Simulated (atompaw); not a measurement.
**Scattering properties, PAW (atompaw) potential for Th**

Th, PAW, made with atompaw 4.2.0.5 (PBEsol, scalar-relativistic). Core [Rn], reference 5f0 6d2 7s2 7p0. Waves: 7s (bound): rc 3.00 bohr; 7s channel at 0.1 Ry: rc 3.00 bohr; 7p (bound, empty): rc 3.00 bohr; 7p channel at 0.55 Ry: rc 3.00 bohr; 6d (bound): rc 3.00 bohr; 6d channel at 0.55 Ry: rc 3.00 bohr; 5f (bound, empty): rc 1.90 bohr; 5f channel at 0.4 Ry: rc 1.90 bohr. Local part: bessel scheme, radius 2.50 bohr. Core correction: smooth core density matched at 2.00 bohr. Augmentation charge: sinc compensation charge, radius 2.40 bohr; PAW radius 3.00 bohr; waves and projectors: custom polynom vanderbiltortho.

The phase is arctan(r·u′/u) with u = r·R(r), unwrapped; energies in Ry, scanned from -2 to 5 Ry. A pole is an energy at which the radial function vanishes at the test radius. The pseudo phase is shifted by a multiple of π to meet the all-electron one at the reference energy, and phase errors are pseudo minus all-electron; the curves can meet again beyond the range given. Levels narrower than the energy grid can be missing from the lists of poles.

```csv
channel,radius (bohr),reference energy (Ry),"poles, all-electron","poles, pseudo",unbroken range about the reference energy with phases within 0.05 rad,phase error 1 Ry above the reference energy (rad)
s,3.02,-0.33,2.64,2.64,the whole range,+0.000
p,3.02,-0.09,"-1.44, 4.41","-1.44, 4.23",above -1.8,-0.000
d,3.02,-0.23,0.86,0.86,below 3.3,-0.000
f,3.02,-0.28,"-0.13, 3.96","-0.13, 4.12",the whole range,+0.000
```

Note: ghost states, extra bound levels that the all-electron valence spectrum of the same l lacks: s at -43.8 eV, p at -23.5 eV. A true bound ghost makes a file unfit for plane-wave use.

Phases in the s channel:

| E (Ry) | all-electron | pseudo |
| --- | --- | --- |
| -2.00 | 1.315 | 1.316 |
| -1.52 | 1.254 | 1.254 |
| -1.04 | 1.154 | 1.154 |
| -0.56 | 0.939 | 0.939 |
| -0.08 | 0.291 | 0.291 |
| 0.40 | -0.815 | -0.815 |
| 0.88 | -1.245 | -1.245 |
| 1.36 | -1.405 | -1.405 |
| 1.84 | -1.489 | -1.489 |
| 2.32 | -1.543 | -1.542 |
| 2.80 | -1.584 | -1.583 |
| 3.28 | -1.619 | -1.619 |
| 3.76 | -1.654 | -1.654 |
| 4.24 | -1.693 | -1.695 |
| 4.72 | -1.744 | -1.752 |

Time and hardware: the atompaw run behind this took 13 s on one thread (processor not recorded).
